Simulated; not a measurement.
Program: an electronic-structure code. Geometries: PBE0-D4/def2-TZVP. ΔE: electronic, gas phase. CCSD(T)/CBS adds triple-zeta CCSD(T) − MP2 to the extrapolated MP2 energy (def2 sets, frozen cores). Functionals use def2-TZVPP. For Mg outer-core shells are correlated without core-valence functions, which leaves a few kJ/mol of doubt a bond. Each species was taken in one conformer, which may not be the lowest.

`OC[SiH](F)F` + `C[CH2][Mg][OH]` → `OC[SiH](O)F` + `C[CH2][Mg][F]`  (redistribution)

```tsv
level	ΔE (kJ/mol)
r2SCAN-D4	-28.1
PBE	-31.8
HF/def2-TZVPP	-23.0
CCSD(T)/def2-TZVPP	-27.2
```

Question: What does CCSD(T)/CBS give? (Estimate.)

Answer: the program gave: -25.5 kJ/mol. The listed levels differ from it by -2.6, -6.3, 2.5, -1.7 kJ/mol.

Largest T1 diagnostic among the species: 0.011.

In def2-TZVPP, CCSD(T) changes the Hartree–Fock value by −4.2 kJ/mol (the triples alone add −1.2 kJ/mol) and MP2 changes it by −4.2 kJ/mol.

CCSD(T)/CBS has its own doubt, a few kJ/mol and more with outer-core shells, so smaller differences from it don't rank the levels.

Wall times of runs on species here (9 to 10 atoms): PBE0-D4/def2-TZVPP single point (4 runs), 1.6 to 2.7 s each; PBE0-D4/def2-TZVP vibrational analysis (3 runs), 76 s to 1.8 min each. They ran on 2 to 4 threads of Arm Neoverse V1 or Arm Neoverse V2 (where recorded). Some hosts were shared, and the program was a development build.
